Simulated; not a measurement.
Consider the redistribution: `C=C(F)[SeH]` + `N=[C](N)[InH2]` → `N=C(N)[SeH]` + `C=[C](F)[InH2]`.

Gas-phase electronic energies from the program, PBE0-D4/def2-TZVP geometries. CBS: MP2 limit from def2 TZ/QZ plus the TZ coupled-cluster correction, frozen cores. DFT in def2-TZVPP. Elements past krypton have def2 core potentials. For In, Se outer-core shells are correlated without core-valence functions, which leaves a few kJ/mol of doubt a bond. Scalar relativity is left out up to krypton. Each species was taken in one conformer, which may not be the lowest.

`C=C(F)[SeH]`:

Z-matrix (Å, degrees):
```
C
C 1 1.321
H 1 1.083 2 120.3
H 1 1.080 2 120.2 3 -180.0
F 2 1.336 1 121.1 3 -3.0
Se 2 1.898 1 124.7 3 172.4
H 6 1.470 2 94.0 1 136.9
```

`N=[C](N)[InH2]`:

Cartesian coordinates in Å:
```
N 1.493 -0.785 -0.463
C 0.288 -0.400 -0.291
N -0.716 -1.042 -0.961
In -0.281 1.190 1.100
H 2.142 -0.277 0.127
H -0.436 -1.684 -1.690
H -1.608 -0.596 -1.069
H -1.893 1.809 1.171
H 1.011 1.785 2.074
```

`N=C(N)[SeH]`:

```xyz
8

N    -0.073    1.389   -0.112
C    -0.018    0.149    0.109
N     0.901   -0.403    0.954
Se   -1.233   -1.226   -0.554
H    -0.885    1.666   -0.648
H     1.593    0.246    1.297
H     1.231   -1.330    0.747
H    -1.516   -0.494   -1.792
```

`C=[C](F)[InH2]`:

Cartesian coordinates in Å:
```
C -0.086 1.440 0.416
C -0.219 0.454 -0.463
F -0.671 0.767 -1.702
In 0.228 -1.614 -0.063
H -0.326 2.469 0.166
H 0.273 1.222 1.413
H 0.803 -1.945 1.524
H 0.000 -2.792 -1.291
```

| species | RPA@PBE/def2-TZVPP energy (Eh) |
| --- | --- |
| `C=C(F)[SeH]` | -2578.05102 |
| `N=[C](N)[InH2]` | -340.18797 |
| `N=C(N)[SeH]` | -2550.25460 |
| `C=[C](F)[InH2]` | -367.99321 |

(1) Work out ΔE.

Largest T1 diagnostic among the species: 0.015.

Results:

(1) ΔE = (-2550.25460) + (-367.99321) − (-2578.05102) − (-340.18797) = -0.00882 Eh = -23.2 kJ/mol. CCSD(T)/CBS gives -21.3 kJ/mol.

Leaving LDA and LC-ωPBE aside and taking each functional with its dispersion term where it has one, the values, not all of them listed here, spread over 3.2 kJ/mol, from r2SCAN-D4 to PBE-D4. At CCSD(T), def2-SVP lies −3.1 kJ/mol from the extrapolated value and def2-TZVPP −1.6 kJ/mol.

Wall times of runs on species here (7 to 9 atoms): LC-wPBE/def2-TZVPP single point (4 runs), 1.7 to 3.6 s each; PBE-D4/def2-TZVPP single point (4 runs), 1.6 to 3.4 s each; r2SCAN-D4/def2-TZVPP single point (4 runs), 2.7 to 7 s each; CCSD(T)/def2-SVP single point (4 runs), 3.1 to 7.5 s each; CCSD(T)/def2-TZVPP single point (4 runs), 34 s to 2.9 min each; PBE0-D4/def2-TZVP vibrational analysis (4 runs), 60 s to 3 min each. They ran on 2 to 4 threads of Arm Neoverse V1 (where recorded). Some hosts were shared, so the times are rough. The program was a development build.
